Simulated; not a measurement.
## Nudged elastic band run: BClFH4N

Input:

```yaml
crystal:
  periodic: [false, false, false]
  atoms:
    - { symbol: B, position_ang: [0.006559, -0.163269, 0.160304] }
    - { symbol: F, position_ang: [0.222023, 0.651699, 1.254972] }
    - { symbol: H, position_ang: [0.951881, -0.276008, -0.615792] }
    - { symbol: Cl, position_ang: [-1.614453, 0.161844, -0.700849] }
    - { symbol: "N", position_ang: [-0.234918, -1.669842, 0.810834] }
    - { symbol: H, position_ang: [-0.397957, -2.361664, 0.064975] }
    - { symbol: H, position_ang: [0.571566, -1.97374, 1.378561] }
    - { symbol: H, position_ang: [-1.076499, -1.648521, 1.409896] }
basis:
  gaussian: { orbitals: def2-SVP }
hamiltonian:
  xc: pbe
  dispersion: d4
neb:
  order_check: false
  images: 8
  f_tol: 0.03
  max_iterations: 60
  climbing: false
  final_atoms:
    - { symbol: B, position_ang: [-0.02122077, -0.61988575, -0.36392285] }
    - { symbol: F, position_ang: [-0.43740402, 0.31438972, 2.26852988] }
    - { symbol: H, position_ang: [1.03358546, -0.04636896, -0.50351254] }
    - { symbol: Cl, position_ang: [-1.46464894, -0.05699938, -1.20817775] }
    - { symbol: "N", position_ang: [-0.1063308, -1.76718737, 0.46264222] }
    - { symbol: H, position_ang: [-0.94040538, -2.35988969, 0.48177602] }
    - { symbol: H, position_ang: [0.73837837, -2.22564299, 0.81041018] }
    - { symbol: H, position_ang: [-0.37375192, -0.51791658, 1.81515584] }
  initial_path:
    images:
      - { positions_ang: [[0.006559, -0.163269, 0.160304], [0.222023, 0.651699, 1.254972], [0.951881, -0.276008, -0.615792], [-1.614453, 0.161844, -0.700849], [-0.234918, -1.669842, 0.810834], [-0.397957, -2.361664, 0.064975], [0.571566, -1.97374, 1.378561], [-1.076499, -1.648521, 1.409896]] }
      - { positions_ang: [[0.00069288, -0.13069049, 0.11617921], [0.1800776, 0.51649101, 1.33827192], [0.96061958, -0.22218019, -0.62684192], [-1.62443595, 0.11328788, -0.74859213], [-0.23358734, -1.68435979, 0.76711789], [-0.4563943, -2.38915825, 0.05108447], [0.46301821, -1.97281278, 1.42768825], [-0.86178867, -1.5100784, 1.43799331]] }
      - { positions_ang: [[-0.00517324, -0.09811198, 0.07205443], [0.13813219, 0.38128302, 1.42157184], [0.96935816, -0.16835239, -0.63789185], [-1.63441891, 0.06473177, -0.79633526], [-0.23225667, -1.69887757, 0.72340178], [-0.51483161, -2.41665251, 0.03719394], [0.35447041, -1.97188555, 1.4768155], [-0.64707835, -1.37163579, 1.46609063]] }
      - { positions_ang: [[-0.01103935, -0.06553346, 0.02792964], [0.09618679, 0.24607504, 1.50487177], [0.97809675, -0.11452458, -0.64894177], [-1.64440186, 0.01617565, -0.8440784], [-0.23092601, -1.71339536, 0.67968566], [-0.57326891, -2.44414676, 0.0233034], [0.24592262, -1.97095833, 1.52594274], [-0.43236802, -1.23319319, 1.49418794]] }
      - { positions_ang: [[-0.01690547, -0.03295495, -0.01619514], [0.05424139, 0.11086705, 1.58817169], [0.98683533, -0.06069678, -0.65999169], [-1.65438481, -0.03238047, -0.89182153], [-0.22959534, -1.72791315, 0.63596955], [-0.63170622, -2.47164102, 0.00941287], [0.13737482, -1.9700311, 1.57506999], [-0.21765769, -1.09475058, 1.52228526]] }
      - { positions_ang: [[-0.01999211, -0.08369015, -0.07444257], [-0.01902828, 0.07338824, 1.70078923], [0.9959136, -0.03518133, -0.6475162], [-1.63773992, -0.0566964, -0.94819139], [-0.21530788, -1.7387293, 0.59728158], [-0.69197826, -2.47144387, 0.0557241], [0.15590953, -1.99802033, 1.51194212], [-0.13957468, -0.96912787, 1.56731413]] }
      - { positions_ang: [[-0.02029928, -0.21773905, -0.14681264], [-0.12362222, 0.13363861, 1.84272439], [1.00533156, -0.03797824, -0.61151528], [-1.59446717, -0.05677214, -1.01318798], [-0.18806361, -1.74584382, 0.56362174], [-0.75408504, -2.44355533, 0.16223708], [0.30152674, -2.05492599, 1.33655913], [-0.19811899, -0.85632505, 1.62927456]] }
      - { positions_ang: [[-0.02060644, -0.35178795, -0.21918271], [-0.22821615, 0.19388898, 1.98465956], [1.01474953, -0.04077515, -0.57551437], [-1.55119443, -0.05684789, -1.07818457], [-0.16081934, -1.75295834, 0.5299619], [-0.81619182, -2.41566678, 0.26875006], [0.44714395, -2.11183166, 1.16117615], [-0.2566633, -0.74352222, 1.69123498]] }
      - { positions_ang: [[-0.02091361, -0.48583685, -0.29155278], [-0.33281008, 0.25413935, 2.12659472], [1.02416749, -0.04357206, -0.53951345], [-1.50792168, -0.05692363, -1.14318116], [-0.13357507, -1.76007285, 0.49630206], [-0.8782986, -2.38777823, 0.37526304], [0.59276116, -2.16873732, 0.98579316], [-0.31520761, -0.6307194, 1.75319541]] }
      - { positions_ang: [[-0.02122077, -0.61988575, -0.36392285], [-0.43740402, 0.31438972, 2.26852988], [1.03358546, -0.04636896, -0.50351254], [-1.46464894, -0.05699938, -1.20817775], [-0.1063308, -1.76718737, 0.46264222], [-0.94040538, -2.35988969, 0.48177602], [0.73837837, -2.22564299, 0.81041018], [-0.37375192, -0.51791658, 1.81515584]] }
```

Launched with:

```bash
$ dft run input.yaml --threads 1 --pin off --max-ram 2048MiB --backend cpu --events-out ev --progress --plain --runs-dir out
```

Output, in part (warnings, iteration lines, the closing report on the highest movable image, with atoms numbered from 0):

```
NEB end point (image 0): max|allowed force component| = 1.576e-2 eV/Å (the criterion of neb.relax_end_points is 1.000e-2)
NEB end point (image 9): max|allowed force component| = 1.258e-2 eV/Å (the criterion of neb.relax_end_points is 1.000e-2)
NEB iter   1: max|band force component| = 6.560e0 eV/Å  barrier→ = 4.9705 eV  barrier← = 3.8778 eV  Δτ_max = 0.1981 Å  (265 SCF iters)
NEB iter   2: max|band force component| = 3.359e0 eV/Å  barrier→ = 3.1353 eV  barrier← = 2.0426 eV  Δτ_max = 0.1977 Å  (264 SCF iters)
NEB iter   3: max|band force component| = 2.525e0 eV/Å  barrier→ = 2.2510 eV  barrier← = 1.1582 eV  Δτ_max = 0.1644 Å  (250 SCF iters)
NEB iter   4: max|band force component| = 2.135e0 eV/Å  barrier→ = 1.7076 eV  barrier← = 0.6148 eV  Δτ_max = 0.1965 Å  (235 SCF iters)
NEB iter   5: max|band force component| = 1.562e0 eV/Å  barrier→ = 1.5846 eV  barrier← = 0.4919 eV  Δτ_max = 0.1949 Å  (243 SCF iters)
NEB iter   6: max|band force component| = 1.608e0 eV/Å  barrier→ = 1.3988 eV  barrier← = 0.3061 eV  Δτ_max = 0.0997 Å  (242 SCF iters)
NEB iter   7: max|band force component| = 1.374e0 eV/Å  barrier→ = 1.3437 eV  barrier← = 0.2510 eV  Δτ_max = 0.0997 Å  (224 SCF iters)
NEB iter   8: max|band force component| = 5.018e-1 eV/Å  barrier→ = 1.3263 eV  barrier← = 0.2336 eV  Δτ_max = 0.1975 Å  (228 SCF iters)
NEB iter   9: max|band force component| = 4.037e-1 eV/Å  barrier→ = 1.3118 eV  barrier← = 0.2191 eV  Δτ_max = 0.0628 Å  (229 SCF iters)
NEB iter  10: max|band force component| = 1.552e-1 eV/Å  barrier→ = 1.3219 eV  barrier← = 0.2291 eV  Δτ_max = 0.0278 Å  (231 SCF iters)
NEB iter  11: max|band force component| = 8.325e-2 eV/Å  barrier→ = 1.3266 eV  barrier← = 0.2339 eV  Δτ_max = 0.0114 Å  (223 SCF iters)
NEB iter  12: max|band force component| = 3.484e-2 eV/Å  barrier→ = 1.3248 eV  barrier← = 0.2321 eV  Δτ_max = 0.0038 Å  (218 SCF iters)
NEB iter  13: max|band force component| = 1.470e-2 eV/Å  barrier→ = 1.3251 eV  barrier← = 0.2323 eV  Δτ_max = 0.0000 Å  (389 SCF iters)
Total energy: -17454.72239155 eV, -641.4492166537 hartree
Atom 0 at    -0.048367    -0.496814    -0.094463 Å, force     0.024091    -0.155743    -0.173094 eV/Å
Atom 1 at    -0.370542     0.351969     1.701448 Å, force    -0.036701     0.019719     0.284188 eV/Å
Atom 2 at     1.035847    -0.012751    -0.319875 Å, force    -0.000169    -0.008636    -0.023368 eV/Å
Atom 3 at    -1.467172    -0.006807    -1.049996 Å, force     0.001444     0.002111    -0.023124 eV/Å
Atom 4 at    -0.136633    -1.775892     0.622312 Å, force     0.032393    -0.032729    -0.151011 eV/Å
Atom 5 at    -0.953040    -2.366914     0.442438 Å, force    -0.004457    -0.036394    -0.008893 eV/Å
Atom 6 at     0.721236    -2.321484     0.735468 Å, force     0.005239    -0.020860     0.009240 eV/Å
Atom 7 at    -0.353126    -0.650808     1.725568 Å, force    -0.021840     0.232532     0.086062 eV/Å
Dipole moment:     0.147480    -0.711935     0.162597 e Å
```

The forces met the threshold. No image climbed, so the highest image needn't sit at the top of the path. The orbitals stay closed-shell, which can raise the energy where a bond breaks towards radicals; this wasn't checked here.

Final band (atoms are numbered from 1 in the order of the input):

| image | path coordinate (Å) | energy (kcal/mol) | B1–F2 (Å) | N5–H8 (Å) | F2–H8 (Å) |
| --- | --- | --- | --- | --- | --- |
| 0 | 0.00 | 0.0 | 1.38 | 1.03 | 2.65 |
| 1 | 0.38 | 0.2 | 1.38 | 1.03 | 2.53 |
| 2 | 0.77 | 0.6 | 1.38 | 1.03 | 2.44 |
| 3 | 1.16 | 0.9 | 1.38 | 1.03 | 2.37 |
| 4 | 1.54 | 1.7 | 1.39 | 1.03 | 2.14 |
| 5 | 1.93 | 9.2 | 1.46 | 1.06 | 1.67 |
| 6 | 2.31 | 27.5 | 1.68 | 1.26 | 1.25 |
| 7 | 2.69 | 30.6 | 2.01 | 1.59 | 1.00 |
| 8 | 3.08 | 26.4 | 2.46 | 1.80 | 0.96 |
| 9 | 3.46 | 25.2 | 2.82 | 1.86 | 0.95 |

Time of the run: 3.8 min on 1 thread of Arm Neoverse V1, on a shared host, peak memory 0.11 GiB.
